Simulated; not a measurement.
Input file:

```yaml
accuracy: low
crystal:
  lattice:
    - [8.1, 0.0, 0.0]
    - [0.0, 5.727565, 0.0]
    - [0.0, 0.0, 17.295674]
  atoms:
    - { symbol: Al, position: [0.25, 0.25, 0.0578179] }
    - { symbol: Al, position: [0.75, 0.25, 0.0578179] }
    - { symbol: Al, position: [0.25, 0.75, 0.0578179] }
    - { symbol: Al, position: [0.75, 0.75, 0.0578179] }
    - { symbol: Al, position: [0.0, 0.0, 0.1406069] }
    - { symbol: Al, position: [0.5, 0.0, 0.1406069] }
    - { symbol: Al, position: [0.0, 0.5, 0.1406069] }
    - { symbol: Al, position: [0.5, 0.5, 0.1406069] }
    - { symbol: Al, position: [0.25, 0.25, 0.2233959] }
    - { symbol: Al, position: [0.75, 0.25, 0.2233959] }
    - { symbol: Al, position: [0.25, 0.75, 0.2233959] }
    - { symbol: Al, position: [0.75, 0.75, 0.2233959] }
    - { symbol: Al, position: [0.0, 0.0, 0.3061849] }
    - { symbol: Al, position: [0.5, 0.0, 0.3061849] }
    - { symbol: Al, position: [0.0, 0.5, 0.3061849] }
    - { symbol: Al, position: [0.5, 0.5, 0.3061849] }
    - { symbol: C, position: [0.761666, 0.7534664, 0.3628464] }
    - { symbol: F, position: [0.6926228, 0.5427825, 0.3743811] }
    - { symbol: F, position: [0.9252009, 0.7742505, 0.3743811] }
    - { symbol: F, position: [0.6671744, 0.9433663, 0.3743811] }
basis:
  ecutwfc: 420.0
kpoints:
  mp_grid: { grid: [2, 2, 1] }
hamiltonian:
  xc: pbesol
  pseudopotentials: { kind: paw, paw: { folder: soft_1 } }
scf:
  occupations: { method: fermi_dirac, width: 0.1 }
  lower_state_search: "off"
relax:
  f_tol: 0.08
  max_steps: 25
  adjacent_minimum: "off"
  constraints: [{ sites: [0, 1, 2, 3] }]
```

Launched with:

```bash
$ dft run input.yaml --threads 1 --pin off --max-ram 3072MiB --backend cpu --events-out ev --progress --plain --runs-dir out
```

Hardware: 1 thread of Intel(R) Xeon(R) Platinum 8175M CPU @ 2.50GHz (Skylake/Cascade Lake), with other jobs on the host.

Roughly how long does this run take, and how much memory?

6.3 min, with a peak of 0.86 GiB, for 25 ionic steps.
